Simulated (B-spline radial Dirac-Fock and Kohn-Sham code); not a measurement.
# X-ray scattering factor of Bk⁵⁷⁺

System: the Bk⁵⁷⁺ ion in the configuration [Kr] 4d4.

Calculated with a B-spline atomic structure program, using configuration-average Dirac-Fock orbitals. f₀ is the Fourier transform of the spherical electron density, S the Waller-Hartree incoherent function, and s = sin θ/λ.

```tsv
s (Å⁻¹)	f₀	S
0	40.000	0.000
0.05	39.973	0.025
0.1	39.891	0.098
0.15	39.755	0.219
0.2	39.567	0.387
0.25	39.326	0.600
0.3	39.036	0.855
0.35	38.698	1.150
0.4	38.314	1.481
0.45	37.886	1.846
0.5	37.418	2.241
0.6	36.373	3.106
0.7	35.203	4.049
0.8	33.937	5.041
0.9	32.601	6.058
1	31.223	7.083
1.1	29.830	8.098
1.2	28.443	9.094
1.4	25.768	11.004
1.6	23.321	12.788
1.8	21.166	14.446
2	19.318	15.979
2.5	15.843	19.277
3	13.397	21.884
3.5	11.400	23.998
4	9.655	25.803
5	7.021	28.785
6	5.565	31.083
```

f₀ starts at the number of electrons, 40, and has fallen to half at s ≈ 1.93 Å⁻¹. The sum of ⟨r²⟩ over the electrons is 1.484 bohr².
